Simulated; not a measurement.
## Molecular dynamics of Cl$_{2}$GeH$_{4}$O

input.yaml

```yaml
crystal:
  periodic: [false, false, false]
  atoms:
    - { symbol: Ge, position_ang: [0.151039, -0.283663, -0.113474] }
    - { symbol: H, position_ang: [0.950524, 0.331596, 1.448628] }
    - { symbol: Cl, position_ang: [1.789153, 0.447756, -1.327779] }
    - { symbol: H, position_ang: [-1.052828, 0.654765, 0.137792] }
    - { symbol: Cl, position_ang: [-0.797064, -1.761832, -1.471656] }
    - { symbol: O, position_ang: [0.627421, -1.738521, 1.151857] }
    - { symbol: H, position_ang: [-0.05034, -2.413033, 1.381108] }
    - { symbol: H, position_ang: [0.840895, -0.726867, 1.720724] }
basis:
  gaussian: { orbitals: def2-SVP }
hamiltonian:
  xc: pbe
  dispersion: d4
md:
  timestep: 0.5
  n_steps: 200
  ensemble: nve
  temperature: 300.0
  initial_velocities: maxwell_boltzmann
  seed: 6950
```

Run as:

```bash
$ dft run input.yaml --threads 2 --pin off --max-ram 3072MiB --backend cpu --events-out ev --progress --plain --runs-dir out
```

It starts at the highest image of a converged band. Of that band: Neighbouring images differ by up to 1.5 eV, so the band resolves the path poorly. A vibrational analysis at the climbing image gives one clearly imaginary mode, 1233i cm⁻¹: a first-order saddle point.

Output, in part (step lines, the closing report, with atoms numbered from 0):

```
md step     0: t =     0.00 fs  T =   300.0 K  F+E_penalty+E_count = -83638.64818050 eV  E_kin = 0.232668 eV  conserved = -83638.41551250 eV  (27 SCF iters)
[... lines left out ...]
Total energy: -83639.65009550 eV, -3073.7004480185 hartree
Atom 0 at     0.054216    -0.596607    -0.198524 Å, force     0.775061     1.751927    -1.012290 eV/Å
Atom 1 at     5.079074     3.985492     4.878209 Å, force     0.454716     0.876633     0.354446 eV/Å
Atom 2 at     1.851178     0.468942    -1.101323 Å, force    -0.949851    -0.558152     0.122740 eV/Å
Atom 3 at    -0.920501     0.549652     0.192081 Å, force    -0.019586    -0.136706     0.108158 eV/Å
Atom 4 at    -1.045024    -1.649032    -1.764359 Å, force     0.506021    -0.237675     0.571114 eV/Å
Atom 5 at     0.857774    -1.298429     1.221343 Å, force    -0.263550     0.322132     0.873732 eV/Å
Atom 6 at     0.962743    -0.493695     1.823259 Å, force    -0.048290    -1.141506    -0.663374 eV/Å
Atom 7 at     5.426285     4.656454     5.149770 Å, force    -0.454522    -0.876655    -0.354526 eV/Å
Dipole moment:    -0.283706     0.147752     0.406301 e Å
```

The steps, from the saved trajectory:

```tsv
time (fs)	T (K)	potential energy less start (eV)	conserved less start (meV/atom)
0	300	0.000	0.00
3	229	0.056	0.11
6	185	0.090	0.17
9	303	-0.002	0.03
12	402	-0.078	0.15
15	637	-0.260	0.10
18	943	-0.499	0.02
21	1189	-0.689	0.15
24	1449	-0.890	0.06
27	1669	-1.062	-0.04
30	1708	-1.091	0.15
33	1695	-1.081	0.11
36	1614	-1.019	0.05
39	1563	-0.978	0.15
42	1662	-1.055	0.08
45	1890	-1.233	0.09
48	2117	-1.408	0.12
51	2152	-1.436	-0.02
54	2016	-1.330	0.07
57	1874	-1.219	0.20
60	1742	-1.118	0.06
63	1636	-1.036	0.08
66	1663	-1.056	0.09
69	1724	-1.104	0.05
72	1778	-1.145	0.17
75	1946	-1.276	0.09
78	2064	-1.369	-0.06
81	1985	-1.306	0.10
84	1851	-1.202	0.11
87	1621	-1.024	0.00
90	1354	-0.817	0.12
93	1352	-0.815	0.08
96	1486	-0.920	0.04
99	1547	-0.966	0.15
```

The run went to its last step. The conserved energy stayed within 0.21 meV per atom of its start (net change 0.083 meV per atom), so the integration is sound. The kinetic energy rose, since the run started high on the potential surface and went downhill. It ends in pieces (Cl2GeH2O + H2), so much of that is their flight and rotation, not heat. A run of 0.1 ps of so small a system gives no equilibrium averages. The orbitals stay closed-shell, which can raise the energy where a bond breaks towards radicals; this wasn't checked here.

Between its relaxed ends the band would form Ge1–O6, H2–H8 and break Ge1–H2, O6–H8. These pairs go: Ge1–O6 1.99 → 1.78 Å, H2–H8 1.10 → 0.80 Å, Ge1–H2 1.86 → 8.49 Å, O6–H8 1.18 → 8.47 Å. In the last frame they stand as after the step (other bonds may differ from the relaxed reactants and products). It ends as Cl2GeH2O + H2. Pairs count as bonded within 1.25 times the sum of covalent radii (0.12 Å more for H–H).

Last frame:

```xyz
8
Properties=species:S:1:pos:R:3
Ge 0.054 -0.597 -0.199
H 5.079 3.986 4.878
Cl 1.851 0.469 -1.101
H -0.920 0.550 0.192
Cl -1.045 -1.649 -1.764
O 0.858 -1.298 1.221
H 0.963 -0.494 1.823
H 5.426 4.657 5.150
```

Time of the run: 5.3 min on 2 threads of Arm Neoverse V2 (shared host), peak memory 0.17 GiB.
